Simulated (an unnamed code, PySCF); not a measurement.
H$_{3}$Cl$_{3}$Si$_{2}$ (SMILES Cl[SiH2][SiH](Cl)Cl), singlet, at a GFN2-xTB geometry. Base run: CASSCF(2,2)/STO-3G (PySCF).

Here is a job for PySCF.
```python
from pyscf import gto, scf, mcscf
import numpy

mol = gto.Mole()
mol.atom = '''
    Si    1.49548376    0.21820303   -0.36873147
    Cl    2.57850744   -0.46897700    1.18344916
    Si   -0.75592712    0.27732293    0.20646352
    Cl   -1.72914080    1.51162886   -1.07309414
    Cl   -1.61755240   -1.54872788    0.06188750
    H     1.78688735   -0.64789570   -1.51395352
    H     2.00165352    1.55358401   -0.69004275
    H    -1.08317558    0.76024099    1.54762513
'''
mol.basis = 'sto-3g'
mol.verbose = 4
mol.build()

mf = scf.RHF(mol)
mf.kernel()
mc = mcscf.CASSCF(mf, 2, 2)
mc.fix_spin_(ss=0.0)
mc.kernel()
occ = numpy.linalg.eigvalsh(mc.fcisolver.make_rdm1(mc.ci, mc.ncas, mc.nelecas))[::-1]
ss = mc.fcisolver.spin_square(mc.ci, mc.ncas, mc.nelecas)[0]
print('natural occupations', occ.round(4), ' <S^2>', round(ss, 4))
```

Programs used: unnamed code, PySCF; a row that names a program was run with it.

Each row names what was changed in the base input (with any setting that the change needs).

| change | ΔE vs base (kcal/mol) | natural occupations | <S^2> of the state |
|---|---|---|---|
| base | 0.000 | 1.98 0.02 | 0.00 |
| active space = 8 electrons, 9 orbitals | [?] | [?] | 0.00 |
| active space = 6 electrons, 6 orbitals | -12.88 | 1.99 1.98 1.98 0.02 0.02 0.01 | 0.00 |
| correction = SC-NEVPT2 | -50.26 | 1.98 0.02 | 0.00 |
| code = unnamed | 0.009 | - | - |
| orbitals = fixed (CASCI) | 5.67 | 2.00 0.00 | 0.00 |
| fix_spin_ = off | 0.000 | 1.98 0.02 | 0.00 |
| active space = 8 electrons, 6 orbitals | [?] | [?] | 0.00 |
| active space = 4 electrons, 3 orbitals | -0.256 | 2.00 1.98 0.02 | 0.00 |
| start = MP2 natural orbitals | 0.000 | 1.98 0.02 | 0.00 |
| orbitals = fixed (CASCI); correction = SC-NEVPT2 | [?] | 2.00 0.00 | 0.00 |

### Question
What belongs in the gaps?

### Answer

- active space = 8 electrons, 9 orbitals, ΔE vs base (kcal/mol): -26.13
- active space = 8 electrons, 9 orbitals, natural occupations: 1.99 1.98 1.98 1.97 0.03 0.02 0.02 0.02 0.00
- active space = 8 electrons, 6 orbitals, ΔE vs base (kcal/mol): -7.17
- active space = 8 electrons, 6 orbitals, natural occupations: 2.00 2.00 1.99 1.98 0.02 0.02
- orbitals = fixed (CASCI); correction = SC-NEVPT2, ΔE vs base (kcal/mol): -49.25

Active orbitals are taken around the Fermi level unless the row says otherwise; CASSCF can end in different local minima, and two programs can end on different orbitals. State-averaged rows give the lowest state.
